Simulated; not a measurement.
[CpRu(CO)2]2 bridged (C₁₄H₁₀O₄Ru₂) was relaxed with PBE-D4 (def2-SVP) in these states: charge +1 doublet, neutral singlet. The geometries follow in no particular order.

In the def2 sets Ru takes a core potential; there is no spin–orbit coupling.

A:

```xyz
30

Ru   -1.0347    0.2724   -0.8356
C    -0.7656   -1.2560   -1.8339
O    -0.6207   -2.2174   -2.4845
C     0.9347    0.7554   -0.9091
O     1.6720    1.3527   -1.6284
Ru    1.0339   -0.2733    0.8362
C     0.7673    1.2569    1.8326
O     0.6233    2.2187    2.4827
C    -0.9361   -0.7558    0.9108
O    -1.6740   -1.3513    1.6309
C    -1.9825    2.2422   -0.0512
C    -3.0066    1.2347   -0.1007
C    -3.1378    0.8069   -1.4560
C    -2.2093    1.5809   -2.2616
C    -1.5161    2.4731   -1.3908
C     2.2674   -1.5206    2.2612
C     1.5254   -2.4470    1.4695
C     1.9297   -2.2854    0.0997
C     2.9640   -1.2886    0.0525
C     3.1654   -0.7977    1.3769
H    -1.6354    2.7635    0.8490
H    -3.5560    0.8311    0.7581
H    -3.8409    0.0539   -1.8318
H    -2.0880    1.5114   -3.3491
H    -0.7304    3.1786   -1.6867
H     2.1995   -1.3979    3.3487
H     0.7484   -3.1285    1.8361
H     1.5360   -2.8449   -0.7574
H     3.4753   -0.9327   -0.8499
H     3.8922   -0.0354    1.6818
```

B:

```xyz
30

Ru   -0.412   -0.457    1.206
C    -1.195    1.166    1.722
O    -1.689    2.153    2.076
C     1.333    0.445    0.624
O     2.353    0.789    1.104
Ru    0.411    0.458   -1.206
C     1.198   -1.165   -1.721
O     1.694   -2.150   -2.074
C    -1.334   -0.447   -0.624
O    -2.353   -0.791   -1.104
C     0.191   -2.672    1.316
C    -1.226   -2.557    1.533
C    -1.440   -1.755    2.703
C    -0.145   -1.379    3.223
C     0.853   -1.958    2.369
C     0.228    1.373   -3.234
C    -0.839    1.910   -2.438
C    -0.265    2.649   -1.348
C     1.164    2.590   -1.485
C     1.476    1.797   -2.639
H     0.678   -3.239    0.513
H    -2.012   -2.995    0.904
H    -2.412   -1.501    3.145
H     0.041   -0.791    4.131
H     1.939   -1.854    2.493
H     0.118    0.780   -4.150
H    -1.911    1.764   -2.623
H    -0.819    3.196   -0.574
H     1.895    3.057   -0.812
H     2.481    1.583   -3.026
```

Problem. Judge from the bond lengths which geometry belongs to which state (an estimate).

Solution. A is the neutral singlet (Ru6–C19 2.317 Å, Ru1–C12 2.314 Å, Ru1–C15 2.320 Å); B is the charge +1 doublet (Ru6–C19 2.279 Å, Ru1–C12 2.275 Å, Ru1–C15 2.282 Å).

The restricted singlet is unstable towards broken spin symmetry in Hartree–Fock (as tested in another run); at PBE-D4/def2-SVP this wasn't settled.

Time and hardware: two timed runs behind this (PBE-D4/def2-SVP relaxation; inputs of 30 atoms) took 17 s of wall time each, on one NVIDIA H100 GPU, with 2 threads of AMD EPYC 7R13. Launch command: `dft run in.yaml --threads 2 --pin off --events-out ev --progress --plain --max-ram 31744MiB --backend cuda --devices 0, --max-vram 18GiB`. The hosts and some GPUs were shared, and the program was a development build.
